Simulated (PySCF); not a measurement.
Al(H)2(OH)(MeCN) (C₂H₆AlNO), SMILES CC#N.[OH][AlH2] (of its parts, which are bonded in the computed structure), neutral, multiplicity 1. Atoms are numbered in the order given.

```xyz
11

Al    -1.5759     0.3560    -0.0274
H     -2.1479    -0.7748     0.9613
H     -1.9553     0.3514    -1.5980
O     -1.2950     1.8953     0.7517
H     -1.2457     2.6941     0.2041
C      2.7180    -1.4824    -0.2745
C      1.3953    -0.8910    -0.2313
N      0.3319    -0.4159    -0.1909
H      3.4491    -0.8064     0.2119
H      3.0272    -1.6505    -1.3253
H      2.7163    -2.4531     0.2604
```
Charge 0, spin multiplicity 1.

Geometry: PBE-D3(BJ)/def2-SVP. The structure was generated by enumeration; whether it is a known compound was not checked.

Method: PBE0/def2-TZVP in PySCF.

Atomic charges (e):

```tsv
atom	meta-Löwdin	Mulliken
Al1	0.59	0.30
H2	(withheld)	-0.15
H3	(withheld)	-0.16
O4	-0.81	-0.61
H5	(withheld)	0.30
C6	-0.36	-0.26
C7	(withheld)	-0.03
N8	(withheld)	0.04
H9	0.18	0.19
H10	0.17	0.19
H11	0.18	0.19
```

Q: Complete the blanks. (Estimate from the structure and the level; the computed values follow.)

A: 
- H2, meta-Löwdin: -0.18
- H3, meta-Löwdin: -0.19
- H5, meta-Löwdin: 0.33
- C7, meta-Löwdin: 0.22
- N8, meta-Löwdin: -0.12
